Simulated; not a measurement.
Neutral seaborgium inside a hard spherical wall (all orbitals vanish at R), configuration held at [Rn] 5f14 6d4 7s2 and not refilled when levels cross. Method: scalar-relativistic Kohn-Sham, r2SCAN, spin-polarised, spherical densities, finite nucleus; open shells are filled with parallel spins first (spin-orbit coupling, left out, can overturn this in heavy ions); meta-GGA in the generalised Kohn-Sham scheme; Fermi nuclear charge, rms radius 5.97 fm (estimated from 0.836 A^(1/3) + 0.57 fm); computed with a radial shooting solver on a logarithmic mesh with Libxc functionals. Eigenvalues in eV for spin up, with the zero of energy where the potential of the charges vanishes at infinity; a dash marks a level that is unbound or too diffuse for the functional's potential to be trusted. A positive occupied level is held by the wall or, in an anion where self-interaction has pushed it up, behind a barrier. The pressure on the wall is -dE/dV.

R (bohr)  E (hartree)  kinetic (hartree)    e(6p)    e(5f)   e(7s)   e(6d)  e(7p, empty)  e(7d, empty)  pressure (GPa)
free      -40459.5381          51261.593  -41.997  -30.084  -7.859  -4.674        -1.125             -               0
20        -40459.5381          51261.593  -41.997  -30.084  -7.859  -4.674        -1.124             -        < 0.0001
15        -40459.5381          51261.593  -41.997  -30.084  -7.859  -4.673        -1.119         1.584        < 0.0001
10        -40459.5378          51261.596  -41.974  -30.061  -7.842  -4.653        -0.994         3.399         0.00815
8         -40459.5346          51261.629  -41.809  -29.892  -7.716  -4.509        -0.575         5.697           0.164
7         -40459.5255          51261.704  -41.493  -29.563  -7.464  -4.233         0.060         7.988           0.768
6         -40459.4927          51261.932  -40.703  -28.731  -6.780  -3.534         1.546        12.087            3.80
5         -40459.3713          51262.626  -38.844  -26.722  -4.862  -1.803         5.269        20.276            20.6
4         -40458.8881          51264.929  -34.688  -22.044   1.021   2.641        15.641        38.840             134
3         -40456.5022          51275.319  -24.298   -9.961  23.319  16.357        50.530        89.847            1350
2         -40436.5763          51355.329   23.630   37.044  150.33  84.283        216.94        294.40           32200

Cost: 11 timed runs behind this needed 0.4 to 0.48 s of wall time each (median 0.44 s), on one thread (processor not recorded).
